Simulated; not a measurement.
`C=CSC[SiH3]` + `O[CH2][AlH][Cl]` → `[SiH3]O[CH2][AlH][Cl]` + `C=CSC`  (ligand exchange at the Si–C bond)

Program: an electronic-structure code. Geometries: PBE0-D4/def2-TZVP. ΔE: electronic, gas phase. CCSD(T)/CBS adds triple-zeta CCSD(T) − MP2 to the extrapolated MP2 energy (def2 sets, frozen cores). DFT in def2-TZVPP. B3LYP here is the variant with VWN-RPA as its local correlation; programs differ in this. Each species was taken in one conformer, which may not be the lowest.

Is it downhill or uphill in electronic energy at CCSD(T)/CBS, and by how much? (Best estimate.)

The calculation gave: Downhill: ΔE = -24.5 kcal/mol.

What do these levels give: PBE-D4, r2SCAN-D4, B3LYP-D4, ωB97X-V, B2PLYP, PBE0, B3LYP, SCS-MP2/def2-TZVPP, CCSD(T)/def2-TZVPP, SCS-MP2/def2-QZVPP, HF/CBS(def2), MP2/CBS(def2)? (Best estimate.)

Computed: PBE-D4 -22.3, r2SCAN-D4 -25.2, B3LYP-D4 -24.2, ωB97X-V -24.6, B2PLYP -25.1, PBE0 -23.3, B3LYP -24.5, SCS-MP2/def2-TZVPP -25.7, CCSD(T)/def2-TZVPP -24.8, SCS-MP2/def2-QZVPP -25.6, HF/CBS(def2) -27.2, MP2/CBS(def2) -24.7 kcal/mol.

Largest T1 diagnostic among the species: 0.012.

From PBE to PBE0 (25 % exact exchange), in def2-TZVPP and without D4, ΔE moves by −0.8 kcal/mol. In def2-TZVPP, CCSD(T) changes the Hartree–Fock value by +2.0 kcal/mol (the triples alone add +0.2 kcal/mol) and MP2 changes it by +1.8 kcal/mol.

Wall-clock times of runs on species here (8 to 13 atoms): PBE-D4/def2-TZVPP single point (4 runs), 2.2 to 3.3 s each on 2 to 4 threads; PBE0-D4/def2-TZVP vibrational analysis (2 runs), 94 s to 3 min each on 2 threads. They ran on various Arm Neoverse and Intel Xeon processors (where recorded). Some hosts were shared, so the times are rough. The program was a development build.
